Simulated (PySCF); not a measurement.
Isomers of C3H6Se.

All values: PBE0/pcSseg-1 (PySCF) at PBE0-D3(BJ)/def2-SVP geometries, gas phase, one conformer each. The calculation is non-relativistic, for selenium too.

Question: Rank by the lowest Hirshfeld charge on any atom, highest value first.
A. `C1C[Se]C1`
B. `CC(C)=[Se]`
C. `[CH2:1]=[CH:2][CH2:3][SeH:4]` with C1–C2–C3–Se4 -117°, C2–C3–Se4–H 58°
D. `[CH2:1]=[CH:2][Se:3][CH3:4]` with C1–C2–Se3–C4 -1°

Answer: A (-0.082 e), C (-0.103 e), B (-0.119 e), D (-0.132 e).

Question: Rank by LUMO energy, highest first.
A. `[SeH:1][CH:2]1[CH2:3][CH2:4]1` with H–Se1–C2–C3 142°
B. `CC(C)=[Se]`
C. `[CH3:1][CH2:2][CH:3]=[Se:4]` with C1–C2–C3–Se4 -125°
D. `[CH2:1]=[CH:2][Se:3][CH3:4]` with C1–C2–Se3–C4 -1°
E. `C1C[Se]C1`

Answer: A (0.34 eV), D (0.22 eV), E (-0.35 eV), B (-2.12 eV), C (-2.34 eV).

Question: Rank by the lowest IAO charge on any atom, lowest value first.
A. `[SeH:1][CH:2]1[CH2:3][CH2:4]1` with H–Se1–C2–C3 142°
B. `CC(C)=[Se]`
C. `[CH3:1][CH2:2][CH:3]=[Se:4]` with C1–C2–C3–Se4 -125°
D. `[CH2:1]=[CH:2][Se:3][CH3:4]` with C1–C2–Se3–C4 -1°
E. `C1C[Se]C1`

Answer: D (-0.542 e), B (-0.423 e), C (-0.407 e), E (-0.350 e), A (-0.282 e).

All values together:

| SMILES | μ (D) | HOMO (eV) | LUMO (eV) | lowest IAO charge (e) | highest IAO charge (e) | lowest Hirshfeld charge (e) | highest Hirshfeld charge (e) |
| --- | --- | --- | --- | --- | --- | --- | --- |
| CCC=[Se] | 2.42 | -6.14 | -2.34 | -0.407 (C) | +0.157 (H) | -0.107 (C) | +0.053 (H) |
| C1C[Se]C1 | 1.81 | -6.04 | -0.35 | -0.350 (C) | +0.149 (H) | -0.082 (C) | +0.042 (H) |
| [SeH]C1CC1 | 1.43 | -6.49 | 0.34 | -0.282 (C) | +0.154 (H) | -0.092 (C) | +0.051 (H) |
| C=CC[SeH] | 1.21 | -6.54 | -0.30 | -0.360 (C) | +0.164 (H) | -0.103 (C) | +0.049 (H) |
| CC(C)=[Se] | 2.80 | -5.98 | -2.12 | -0.423 (C) | +0.164 (H) | -0.119 (C) | +0.054 (H) |
| C=C[Se]C | 1.08 | -6.05 | 0.22 | -0.542 (C) | +0.237 (Se) | -0.132 (C) | +0.063 (Se) |

Conformers: `[CH3:1][CH2:2][CH:3]=[Se:4]` with C1–C2–C3–Se4 -125°; `[SeH:1][CH:2]1[CH2:3][CH2:4]1` with H–Se1–C2–C3 142°; `[CH2:1]=[CH:2][CH2:3][SeH:4]` with C1–C2–C3–Se4 -117°, C2–C3–Se4–H 58°; `[CH2:1]=[CH:2][Se:3][CH3:4]` with C1–C2–Se3–C4 -1°.

Run times: 6 timed runs behind this (PBE0/pcSseg-1 NMR shielding; inputs of 10 atoms) needed 7.3 to 16 s of wall time each (median 10 s), on one thread of Arm Neoverse V2 (where recorded). Some hosts were shared, so the times are rough.
